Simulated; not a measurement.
# Worked example: SiHF3 + C2H9NSi → Si(SiH3)F3 + C2H7N

Species: SiHF3 `F[SiH](F)F`, singlet; C2H9NSi `CCN[SiH3]`, singlet; Si(SiH3)F3, singlet; C2H7N (ethanamine) `CCN`, singlet. The partners trade H for SiH3: Si–H and N–SiH3 bonds give way to Si–SiH3 and N–H.

Shapes, held fixed at every level: PBE0-D4/def2-TZVP. Flexible molecules stand in one conformer, not always the lowest. Programs: an electronic-structure code. The zero-point and thermal change to 298 K, harmonic and unscaled (PBE0-D4/def2-TZVP), is +5.9 kJ/mol.

At CCSD(T)/CBS estimate; 1 Eh = 2625.50 kJ/mol:

```
   species  energy (Eh)
     SiHF3  -589.267252
   C2H9NSi  -425.313696
Si(SiH3)F3  -879.543230
     C2H7N  -135.016517
```

**Question.** Work out ΔH(298 K) of the reaction at this level.

**Answer.** 
1. Products less reactants: (-879.543230) + (-135.016517) − [(-589.267252) + (-425.313696)] = 0.021201 Eh = +55.7 kJ/mol.
2. With the thermal change: +55.7 + (+5.9) = +61.6 kJ/mol.

Other levels give +38.6 (PBE-D4/def2-TZVPP) to +73.0 kJ/mol (MP2/def2-TZVPP). No measured value is set beside it here. The CBS estimate extrapolates MP2 from def2-TZVPP and def2-QZVPP and adds CCSD(T) − MP2 in the triple-zeta set, cores frozen.

Time and hardware: 25 of the runs behind this (inputs of 5 to 13 atoms) took 0.65 s to 5 min of wall time each (median 9 s), on 2 to 4 threads of AMD EPYC (where recorded). Some hosts were shared with other jobs. The program was a development build.
